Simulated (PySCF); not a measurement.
F4H2OTi, SMILES [OH2]->[Ti]([F])([F])([F])[F], multiplicity 1. Atoms are numbered in the order given.

```xyz
8

Ti    -0.2391     0.0096     0.0000
F      0.1745    -0.7818     1.5091
F      0.1745    -0.7818    -1.5091
F     -0.1649     1.7400     0.0000
F     -1.9504    -0.2500     0.0000
O      2.0475     0.1387     0.0000
H      2.3884    -0.3291    -0.7733
H      2.3884    -0.3291     0.7733
```
Charge 0, spin multiplicity 1.

The structure is a stationary point at PBE0-D3(BJ)/def2-SVP. The multiplicity is an assumed one; other spin states were not compared.

Computed with PySCF with ωB97X/def2-TZVP.

ESP charges are fitted to the potential on shells at 1.4 to 2.0 van der Waals radii. Atomic charges (e):

```json
[
 {"atom": "Ti1", "ESP fit": "1.35", "IAO": "1.76", "Mulliken": "1.58", "meta-Löwdin": "1.72", "Löwdin": "0.46"},
 {"atom": "F2", "ESP fit": "-0.39", "IAO": "-0.49", "Mulliken": "-0.46", "meta-Löwdin": "-0.48", "Löwdin": "-0.20"},
 {"atom": "F3", "ESP fit": "-0.39", "IAO": "-0.49", "Mulliken": "-0.46", "meta-Löwdin": "-0.48", "Löwdin": "-0.20"},
 {"atom": "F4", "ESP fit": "-0.34", "IAO": "-0.45", "Mulliken": "-0.41", "meta-Löwdin": "-0.44", "Löwdin": "-0.16"},
 {"atom": "F5", "ESP fit": "-0.36", "IAO": "-0.44", "Mulliken": "-0.40", "meta-Löwdin": "-0.43", "Löwdin": "-0.15"},
 {"atom": "O6", "ESP fit": "-0.72", "IAO": "-0.68", "Mulliken": "-0.60", "meta-Löwdin": "-0.63", "Löwdin": "-0.13"},
 {"atom": "H7", "ESP fit": "0.42", "IAO": "0.39", "Mulliken": "0.37", "meta-Löwdin": "0.37", "Löwdin": "0.19"},
 {"atom": "H8", "ESP fit": "0.42", "IAO": "0.39", "Mulliken": "0.37", "meta-Löwdin": "0.37", "Löwdin": "0.19"}
]
```
